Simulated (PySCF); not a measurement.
Si3GeH8O4

The system: Si3GeH8O4, a molecule drawn as a unit of a network glass or zeolite (built as: Si Si Ge Si, H ends, O bridges); neutral, singlet. The structure was relaxed in the gas phase by PBE0-D3(BJ)/def2-SVP. No frequency run checks that it is a minimum.

SMILES: O1[SiH2]O[SiH2][O][GeH2][O][SiH2]1

Coordinates in Å:
```
O1      1.738   -1.104   -0.312
Si2     0.699   -2.010    0.601
O3     -0.870   -1.715    0.173
Si4    -2.154   -0.679    0.215
O5     -1.759    0.760   -0.497
Si6    -0.695    2.025   -0.485
O7      0.774    1.547    0.107
Ge8     2.177    0.605   -0.422
H9      0.989   -3.437    0.319
H10     0.872   -1.682    2.047
H11    -2.541   -0.437    1.634
H12    -3.260   -1.283   -0.565
H13    -0.554    2.504   -1.888
H14    -1.208    3.091    0.414
H15     3.299    0.908    0.575
H16     2.480    0.896   -1.896
```

Shieldings: GIAO PBE0/pcSseg-1. Shifts are against computed references at the same level: H TMS (σ 31.27 ppm), Si TMS (σ 352.0 ppm). Core levels by delta-SCF with SCAN, pcX-2 on the ionised atom and pcseg-1 elsewhere, spin-free X2C (2p3/2 is the spin-free 2p value less a third of a first-order spin-orbit splitting); from the vacuum level, for chosen atoms.

Give the NMR and core-level values of the distinct atoms.


| atoms | bonded to | σ (ppm) | δ (ppm) | core level (eV) |
| --- | --- | --- | --- | --- |
| O1 | 1 Ge + 1 Si | 243.1 | - | 1s 537.59 |
| Si2 | 2 O + 2 H | 392.5 | -40.5 | 2p3/2 107.80 |
| O3 | 2 Si | 235.1 | - | 1s 537.87 |
| Si4 | 2 O + 2 H | 395.8 | -43.8 | 2p3/2 107.95 |
| O5 | 2 Si | 235.0 | - | 1s 537.90 |
| Si6 | 2 O + 2 H | 389.5 | -37.5 | - |
| O7 | 1 Ge + 1 Si | 242.4 | - | - |
| Ge8 | 2 O + 2 H | 1353.4 | - | - |
| H9 | 1 Si | 26.33 | 4.94 | - |
| H10 | 1 Si | 26.00 | 5.27 | - |
| H11 | 1 Si | 26.04 | 5.23 | - |
| H12 | 1 Si | 26.35 | 4.92 | - |
| H13 | 1 Si | 26.17 | 5.09 | - |
| H14 | 1 Si | 26.19 | 5.08 | - |
| H15 | 1 Ge | 25.66 | 5.61 | - |
| H16 | 1 Ge | 25.60 | 5.67 | - |

Values are those of this one static structure; atoms that internal rotation interchanges would show their mean in an NMR spectrum.

By CAM-B3LYP/def2-SVPD (TDDFT singlets, Tamm-Dancoff triplets, ionisation by delta-SCF), where does absorption start, and what does vertical ionisation take?

The lowest singlet lies at 7.61 eV (f 0.006), the strongest of the first 6 at 8.15 eV (f 0.023), the lowest triplet at 7.26 eV; vertical ionisation takes 10.47 eV.

Shieldings and excitations lack spin-orbit coupling, which matters at and next to atoms heavier than Zn.

Run times: 3 timed runs behind this (inputs of 16 atoms) needed 56 s to 7.8 min of wall time each, on one thread of Arm Neoverse V1. Among them: PBE0/pcSseg-1 NMR shielding, 56 s; TDDFT CAM-B3LYP/def2-SVPD, 7.8 min. Each time covers all that its run computed. The hosts were shared with other jobs, which can slow a run.
